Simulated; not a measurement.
Results of a calculation; reference values are marked as such.
Removal energies from the polonium ion Po8+, [Xe] 4f14 5d(3/2: 4, 5/2: 4), by Delta-SCF beside the eigenvalue of the level emptied. Code: a radial shooting solver on a logarithmic mesh with Libxc functionals. Model: Dirac Kohn-Sham, BLYP, spin-unpolarised, spherical densities, finite nucleus; Fermi nuclear charge, rms radius of each element as measured or else 0.836 A^(1/3) + 0.57 fm. Sub-shells are occupied by j as written (lower j first in brackets).

[
 {"removed from": "5d5/2", "final configuration": "[Xe] 4f14 5d(3/2: 4, 5/2: 3)", "Delta-SCF (eV)": "146.93", "-eigenvalue (eV)": "137.08"},
 {"removed from": "5d3/2", "final configuration": "[Xe] 4f14 5d(3/2: 3, 5/2: 4)", "Delta-SCF (eV)": "151.15", "-eigenvalue (eV)": "141.12"},
 {"removed from": "5p3/2", "final configuration": "[Kr] 4d10 4f14 5s2 5p(1/2: 2, 3/2: 3) 5d(3/2: 4, 5/2: 4)", "Delta-SCF (eV)": "218.92", "-eigenvalue (eV)": "207.73"},
 {"removed from": "5p1/2", "final configuration": "[Kr] 4d10 4f14 5s2 5p(1/2: 1, 3/2: 4) 5d(3/2: 4, 5/2: 4)", "Delta-SCF (eV)": "247.95", "-eigenvalue (eV)": "236.03"}
]

Time and hardware: 5 timed runs behind this needed 0.12 to 0.13 s of wall time each (median 0.12 s), on one thread (processor not recorded).
